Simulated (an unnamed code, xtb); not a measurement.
## C4H9ClMg: which of two isomers lies lower

We compare I, `CC(C)[CH2][Mg][Cl]`, a singlet, with II, `CC[C@@H](C)[Mg][Cl]`, a singlet. Both are isolated molecules in the gas phase, relaxed with PBE-D3(BJ)/def2-SVP; each stands in its lowest conformer found.

Energies in hartree; the thermal terms are from PBE-D3(BJ)/def2-SVP harmonic frequencies (ideal gas, rigid rotor, one conformer each, 298.15 K, 1 atm) and include the zero-point energy:

```
                              I           II
E, CCSD(T)/def2-SVP  −816.413327  −816.404648
    E, MP2/def2-SVP  −816.320950  −816.311816
  E, MP2/def2-TZVPP  −817.059569  −817.049865
  zero-point energy     0.117877     0.118165
       H(298 K) − E     0.127660     0.128150
       G(298 K) − E     0.083062     0.083082
```

Task: Correct the CCSD(T) difference for the basis set by the MP2 change, then work out ΔE, ΔE₀, ΔH and ΔG for I → II in kJ/mol (1 Eh = 2625.50 kJ/mol) and the equilibrium ratio [II]/[I].

Result: 1. Differences II − I: CCSD(T) +0.008679, MP2 in the small set +0.009134, MP2 in the large set +0.009704 Eh.
2. ΔE = +0.008679 + (+0.009704 − (+0.009134)) = +0.009249 Eh = +24.28 kJ/mol.
3. ΔE₀ = ΔE + ΔZPE = +0.009249 + (+0.000288) Eh = +25.04 kJ/mol.
4. ΔH = ΔE + (+0.000490) Eh = +25.57 kJ/mol.
5. ΔG = ΔE + (+0.000020) Eh = +24.34 kJ/mol, so ΔS = (ΔH − ΔG)/T = +4.1 J/(mol K).
6. kT = 0.9442 mEh, so K = [II]/[I] = exp(−ΔG/kT) = exp(−9.82) ≈ 5.5 × 10^−5.

Structure I is favoured at this temperature. An error of 4 kJ/mol in ΔG would change K by a factor of 5. Mirror images and further conformers aren't counted.

As drawn, both hold the same kinds of bond in the same numbers.

Other levels gave ΔE = +20.0 (PBE-D3(BJ)/def2-SVP); +20.9 (HF/def2-SVP); +24.0 (MP2/def2-SVP); +22.8 (CCSD(T)/def2-SVP) kJ/mol. The correlated steps freeze 10 core orbitals; the last core shell of Mg is correlated, in a basis made for valence electrons. Programs: unnamed code.
